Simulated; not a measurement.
Ac40+, 49 electrons, occupied as [Kr] 4d10 4f3 (the NIST ground configuration). Method: Dirac Kohn-Sham, LB94 model potential, spin-unpolarised, spherical densities, finite nucleus; open shells fill j = l - 1/2 first; Fermi nuclear charge, rms radius 5.6697 fm; computed with a radial shooting solver on a logarithmic mesh with Libxc functionals.

Radial electron density D(r) = 4 pi r^2 rho(r):

```
   r/bohr * D(r) (the largest magnitude, 171, reaches the edge; | marks zero)
0.0005648 |  *
0.0006368 |  *
0.0007179 |   *
0.0008095 |    *
0.0009127 |    *
 0.001029 |     *
  0.00116 |       *
 0.001308 |        *
 0.001487 |         *
 0.001676 |           *
  0.00189 |             *
 0.002131 |               *
 0.002403 |                 *
 0.002709 |                    *
 0.003055 |                       *
 0.003444 |                         *
 0.003883 |                            *
 0.004378 |                               *
 0.004936 |                                  *
 0.005566 |                                     *
 0.006275 |                                       *
 0.007075 |                                         *
 0.007978 |                                          *
 0.008995 |                                           *
  0.01022 |                                           *
  0.01153 |                                          *
    0.013 |                                         *
  0.01465 |                                       *
  0.01652 |                                      *
  0.01863 |                                     *
    0.021 |                                      *
  0.02368 |                                       *
   0.0267 |                                          *
   0.0301 |                                              *
  0.03394 |                                                  *
  0.03827 |                                                     *
  0.04315 |                                                      *
  0.04865 |                                                     *
  0.05485 |                                                   *
  0.06185 |                                                *
  0.07029 |                                            *
  0.07925 |                                           *
  0.08936 |                                             *
   0.1007 |                                                *
   0.1136 |                                                  *
   0.1281 |                                                  *
   0.1444 |                                              *
   0.1628 |                                       *
   0.1836 |                               *
    0.207 |                         *
   0.2334 |                       *
   0.2631 |                         *
   0.2967 |                           *
   0.3345 |                          *
   0.3771 |                     *
   0.4252 |               *
   0.4833 |        *
   0.5449 |    *
   0.6144 | *
   0.6927 |*
    0.781 *
   0.8806 *
   0.9929 *
    1.119 *
```

D(r) has 4 maxima, at r = 0.00936, 0.0442, 0.120, 0.306 bohr, and minima at 0.0189, 0.0786, 0.230 bohr, inside which lie 2.06, 11.06, 29.65 electrons.

Timing: the calculation behind this took 0.12 s of wall time on one thread (processor not recorded).
